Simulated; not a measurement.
Computed with an electronic-structure code on PBE0-D4/def2-TZVP structures; ΔE is electronic, products minus reactants. CCSD(T)/CBS is the MP2 limit (def2-TZVPP, def2-QZVPP) plus CCSD(T) − MP2 in def2-TZVPP, frozen cores. DFT in def2-TZVPP. B3LYP here is the variant with VWN-RPA as its local correlation; programs differ in this. def2 core potentials past Kr. For Cd outer-core shells are correlated without core-valence functions, which leaves a few kJ/mol of doubt a bond. One conformer a species, not always the lowest.

Reaction (substitution at a C–C bond): `CC(N)O[SiH3]` + `C[N](C)[Cd][SH]` → `C[S][Cd][N](C)C` + `NCO[SiH3]`

```csv
level,ΔE (kcal/mol),difference from CCSD(T)/CBS
r2SCAN-D4,10.1,-0.7
ωB97X-V,10.6,-0.2
r2SCAN,9.9,-0.9
PBE0,9.4,-1.4
B3LYP,8.7,-2.1
CCSD/def2-TZVPP,11.2,0.4
CCSD(T)/def2-TZVPP,11.0,0.2
HF/def2-QZVPP,10.5,-0.3
MP2/def2-QZVPP,10.4,-0.4
MP2/CBS(def2),10.3,-0.5
CCSD(T)/CBS,10.8,0
```

Largest T1 diagnostic among the species: 0.014.

From PBE to PBE0 (25 % exact exchange), in def2-TZVPP and without D4, ΔE moves by +1.1 kcal/mol.

CCSD(T)/CBS has its own doubt, a few kJ/mol and more with outer-core shells, so smaller differences from it don't rank the levels.

Wall times of runs on species here: PBE0-D4/def2-TZVP vibrational analysis (3 runs), 1.7 to 2.6 min each. They ran on 2 to 4 threads of AMD EPYC 9R45 or Arm Neoverse V2 (where recorded), plus one NVIDIA H100 GPU for one of the runs. Some shared hosts and GPUs; development build.
